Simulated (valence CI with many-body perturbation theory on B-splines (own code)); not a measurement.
Values are calculated unless marked as measured or tabulated.
**Ladder of approximations for Fr VI**

Level of theory: configuration interaction combined with many-body perturbation theory (CI+MBPT): four valence electrons over a frozen Dirac-Fock core [Xe] 4f14 5d10, radial functions for each j: 11 s, 11 p, 9 d, 7 f, 5 g, 2 h, 1 i, with the one-electron correlation potential Σ1, the two-electron term Σ2, the three-electron term Σ3, Breit, model QED; selected CI, second order for the rest, scaled by the run's own slope (own B-spline code, finite nucleus).

Against measured spectra of neutral and singly charged lanthanides and actinides this method errs by a few hundred cm⁻¹ within a configuration and by up to about 5,000 between configurations. No measured levels were compared; by estimate levels hold to about 250 cm⁻¹ or 0.2 % of their energy and the worst to 1 %, as in measured heavy ions of charge 2 to 7; those with d or f electrons hold less well. Core correlation moves these levels by up to 16000 cm⁻¹, and in measured spectra 5 to 20 % of such shifts remained as error; rates that hang on mixing are uncertain with them. The list stops below the first excitations out of the core.

Each rung adds one term. CI alone is the Dirac-Coulomb CI over the frozen core; QED comes last and gives the full result, which names the levels. Energies are above (6s^2 6p1/2^2) J=0 on the same rung, in cm⁻¹.

Levels are named by their leading jj configuration (3d3/2^4 stands for four electrons in 3d with j = 3/2), which in mixed levels can hold well under half, so a name can repeat and another be missing. Letters in brackets count levels of one name in rising energy.

```
                     Level  CI alone    + Σ1    + Σ2    + Σ3  + Breit    Full
    (6s^2 6p1/2 6p3/2) J=1     40450   42579   43307   43536    43012   43058
    (6s^2 6p1/2 6p3/2) J=2     46460   48694   49113   49421    48881   48924
        (6s^2 6p3/2^2) J=2     92155   96581   97759   98121    97059   97134
        (6s^2 6p3/2^2) J=0    108027  112654  113156  113225   112177  112240
    (6s 6p1/2^2 6p3/2) J=2    145543  150182  154882  155044   154774  154127
    (6s 6p1/2^2 6p3/2) J=1    166594  171920  173662  173801   173487  172893
(6s 6p1/2 6p3/2^2) J=2 [a]    181821  188568  193530  193879   193144  192635
    (6s^2 6p1/2 6d3/2) J=2    187369  195479  196689  197214   196472  196404
    (5f5/2 6s^2 6p1/2) J=3    200218  203977  198328  198398   197240  197133
    (6s 6p1/2 6p3/2^2) J=3    192271  199560  203135  203519   202726  202329
    (5f7/2 6s^2 6p1/2) J=3    205740  210150  204239  204369   203134  203037
    (5f7/2 6s^2 6p1/2) J=4    207381  211841  206473  206307   205056  204963
    (5f5/2 6s^2 6p1/2) J=2    208946  212887  207062  206935   205757  205651
    (6s^2 6p1/2 6d3/2) J=1    209459  217120  213643  213771   213110  212955
    (6s^2 6p1/2 6d5/2) J=2    209580  217850  217003  217395   216591  216400
    (6s^2 6p1/2 6d5/2) J=3    209003  217420  217154  217568   216740  216531
    (6s 6p1/2 6p3/2^2) J=0    208542  215673  218694  218848   218091  217535
(6s 6p1/2 6p3/2^2) J=1 [a]    216569  224368  225203  225356   224546  224066
(6s 6p1/2 6p3/2^2) J=2 [b]    224264  232157  229787  230022   229209  228768
       (6s^2 6p1/2 7s) J=1    225382  234790  231481  231517   230828  230707
       (6s^2 6p1/2 7s) J=0    225619  235486  233250  233279   232654  232858
(6s 6p1/2 6p3/2^2) J=1 [b]    234102  241759  237660  237686   236990  236748
    (5f5/2 6s^2 6p3/2) J=3    246687  252727  247874  248192   246487  246409
    (5f7/2 6s^2 6p3/2) J=4    249135  255489  250726  250870   249124  249052
    (5f7/2 6s^2 6p3/2) J=5    250245  256894  252185  252146   250377  250306
    (6s^2 6p3/2 6d5/2) J=2    240060  250091  253268  253660   252326  252123
    (5f7/2 6s^2 6p3/2) J=3    253127  259653  254425  254570   252811  252741
    (5f5/2 6s^2 6p3/2) J=2    254409  260488  255087  255119   253423  253343
    (6s^2 6p3/2 6d5/2) J=4    243808  254675  256011  256547   255175  255184
    (5f5/2 6s^2 6p3/2) J=1    257760  263893  258085  258071   256375  256297
    (6s^2 6p3/2 6d3/2) J=2    254297  264121  260181  260406   259228  259126
```

(1) How does the ionisation energy move along the ladder, and which term matters most?

Results:

(1) CI alone 66.901, + Σ1 68.535, + Σ2 68.196, + Σ3 68.199, + Breit 68.104, + QED 68.110 eV. The largest step is Σ1, 1.635 eV. NIST lists 67 ± 2 eV (theoretical).

The run behind this took 8.2 min (wall time) on one thread of Intel Xeon at 2.3 GHz. The host was shared, so the time is rough.
